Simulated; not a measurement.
All-electron atom: the actinium ion Ac51+ in [Kr] 4d2.

Calculated with a radial shooting solver on a logarithmic mesh with Libxc functionals: scalar-relativistic Kohn-Sham, LDA (Slater exchange, VWN5 correlation), spin-polarised, spherical densities, finite nucleus; open shells are filled with parallel spins first (spin-orbit coupling, left out, can overturn this in heavy ions); Fermi nuclear charge, rms radius 5.6697 fm.

Energy parts (hartree):
| part | energy |
|---|---|
| total | -23773.2096 |
| kinetic | 27852.6167 |
| electron-nucleus | -55927.8056 |
| Hartree | 4624.9127 |
| exchange-correlation | -322.9334 |

Orbitals (lengths in bohr, moments of r in powers of bohr; r(90%) holds 90 % of the orbital's charge):
orbital  occ.  eigenvalue (hartree)  <1/r>  r(90%)
1s up       1             -4026.953  115.6  0.0265
1s down     1             -4026.948  115.6  0.0265
2s up       1             -823.4000  27.25  0.0939
2s down     1             -823.2919  27.25  0.0939
2p up       3             -707.8579  23.17  0.0908
2p down     3             -707.7637  23.17  0.0908
3s up       1             -275.3643  10.20   0.225
3s down     1             -275.2881  10.20   0.225
3p up       3             -242.7661  9.048   0.233
3p down     3             -242.6840  9.050   0.233
3d up       5             -213.8366  8.427   0.218
3d down     5             -213.7348  8.428   0.218
4s up       1             -128.2477  4.906   0.437
4s down     1             -127.9785  4.906   0.437
4p up       3             -116.2314  4.463   0.459
4p down     3             -115.9666  4.461   0.459
4d up       2             -104.7675  4.167   0.464
4d down     0             -104.5015  4.166   0.464

The highest occupied level is 4d up at -2850.9 eV. The electron density at the nucleus is 5.289e+06 e/bohr^3 (large components only). Summed over all electrons, <r^2> = 1.639 bohr^2, which gives a Langevin (diamagnetic) susceptibility term of -1.3 x 10^-6 cm^3/mol. The spin density at the nucleus is -61.60 e/bohr^3 (1s -9.39, 2s -40.17, 3s -18.45, 4s 6.41).

Timing: the calculation behind this took 0.16 s of wall time on one thread (processor not recorded).
